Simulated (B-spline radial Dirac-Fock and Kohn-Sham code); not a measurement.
Cm⁴⁺: M4-N67N67 lines in intermediate coupling

System: curium as Cm⁴⁺, configuration [Rn] 5f6.

Method: ΔSCF Dirac-Fock with Breit, self-energy and vacuum polarisation, finite nucleus, configuration average. Computed with an atomic code on a B-spline grid. The two-hole levels come from diagonalising the Coulomb interaction among the jj configurations; intensities are independent-particle Coulomb rates. Kinetic energies are from the vacuum level. Electron correlation is not included. Open outer shells are spectators and are not coupled to the holes.

```csv
kinetic energy (eV),J,leading jj holes (weight),leading LS term (weight),intensity (%)
3138.9,0,N6N6 (0.94),¹S0 (0.67),0.8
3151.9,2,N6N6 (0.94),¹D2 (0.47),4.4
3157.3,4,N6N6 (0.99),³H4 (0.67),20.5
3161.2,1,N6N7 (1.00),³P1 (1.00),0.5
3162.9,6,N6N7 (0.97),¹I6 (0.95),50.9
3164.7,2,N6N7 (0.91),³P2 (0.57),0.9
3169.0,0,N7N7 (0.94),³P0 (0.67),0.0
3170.0,3,N6N7 (1.00),³F3 (1.00),2.6
3170.4,4,N6N7 (0.99),³F4 (0.36),7.4
3172.4,5,N6N7 (1.00),³H5 (1.00),11.1
3178.4,2,N7N7 (0.96),¹D2 (0.53),0.3
3184.1,4,N7N7 (1.00),³F4 (0.60),0.2
3185.7,6,N7N7 (0.97),³H6 (0.95),0.2
```

The strongest line, by its leading LS label ¹I6, lies at 3162.9 eV. The mean weight of the leading component is 0.97 in jj and 0.73 in LS coupling, so jj labels describe these levels better.
